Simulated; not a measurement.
Calculated with an electronic-structure code (gas phase, PBE0-D4/def2-TZVP geometries, no zero-point term in ΔE). CCSD(T)/CBS is the MP2 limit (def2-TZVPP, def2-QZVPP) plus CCSD(T) − MP2 in def2-TZVPP, frozen cores. Functionals use def2-TZVPP. B3LYP here is the variant with VWN-RPA as its local correlation; programs differ in this. Each species was taken in one conformer, which may not be the lowest.

Reaction (cleavage of the B–Si bond): `B[Si@@H]1C[C@H]1F` + `CB(N)N` → `BNB(C)N` + `FC1C[SiH2]1`

`B[Si@@H]1C[C@H]1F`:

Z-matrix (Å, degrees):
```
Si
C 1 1.905
C 1 1.924 2 45.4
B 1 1.949 2 118.9 3 -97.6
H 1 1.479 2 111.6 3 99.7
H 2 1.086 1 113.4 3 -109.0
H 2 1.084 1 119.4 3 111.0
F 3 1.365 1 118.5 2 108.6
H 3 1.085 1 118.5 2 -111.1
H 4 1.194 1 123.8 2 -160.0
H 4 1.196 1 117.4 2 21.6
```

`CB(N)N`:

Z-matrix (Å, degrees):
```
C
B 1 1.582
H 1 1.093 2 112.5
H 1 1.093 2 112.6 3 121.7
H 1 1.096 2 110.2 3 -119.1
N 2 1.416 1 119.8 3 -151.2
N 2 1.416 1 119.8 3 30.0
H 6 1.004 2 124.4 1 -177.7
H 6 1.003 2 122.1 1 1.4
H 7 1.003 2 122.1 1 -1.4
H 7 1.004 2 124.4 1 177.7
```

`BNB(C)N`:

```xyz
13

B    -0.701   -1.668    1.252
N    -0.033   -1.070    0.181
B     0.082    0.345   -0.164
C     0.901    0.750   -1.447
N    -0.530    1.309    0.643
H    -0.687   -2.860    1.375
H    -1.288   -0.987    2.047
H     0.441   -1.695   -0.455
H     0.487    0.269   -2.341
H     0.921    1.825   -1.633
H     1.939    0.409   -1.368
H    -0.475    2.290    0.441
H    -1.057    1.083    1.469
```

`FC1C[SiH2]1`:

```xyz
9

F     0.354   -1.713   -1.059
C    -0.305   -0.573   -0.673
C    -0.364   -0.310    0.824
Si    0.586    0.972   -0.133
H    -1.251   -0.480   -1.201
H     0.270   -0.974    1.407
H    -1.340   -0.152    1.272
H    -0.004    2.292   -0.439
H     2.055    0.939    0.004
```

```
            species  B3LYP energy (Eh)
`B[Si@@H]1C[C@H]1F`         -494.04374
           `CB(N)N`         -176.86138
          `BNB(C)N`         -202.34936
      `FC1C[SiH2]1`         -468.60477
```

(1) Work out ΔE.

Largest T1 diagnostic among the species: 0.017.

Results:

(1) ΔE = (-202.34936) + (-468.60477) − (-494.04374) − (-176.86138) = -0.04901 Eh = -1.33 eV. CCSD(T)/CBS gives -1.37 eV.

In def2-TZVPP, CCSD(T) changes the Hartree–Fock value by +0.17 eV (the triples alone add +0.03 eV) and MP2 changes it by +0.12 eV. From PBE to PBE0 (25 % exact exchange), in def2-TZVPP and without D4, ΔE moves by −0.10 eV.

Wall-clock times of runs on species here (9 to 13 atoms): PBE0-D4/def2-TZVPP single point (4 runs), 2.7 to 4.5 s each on 2 to 4 threads; MP2/def2-QZVPP single point (4 runs), 20 to 32 s each on 2 to 4 threads; PBE0-D4/def2-TZVP relaxation (4 runs), 20 to 66 s each on 2 to 4 threads; CCSD(T)/def2-TZVPP single point (4 runs), 4 s to 3.4 min each on 2 to 4 threads, plus one NVIDIA H100 GPU for one of the runs; PBE0-D4/def2-TZVP vibrational analysis (3 runs), 2 to 2.9 min each on 2 to 4 threads. They ran on AMD EPYC 7R13 or Arm Neoverse V1 (where recorded). Some hosts and some GPUs were shared, and the program was a development build.
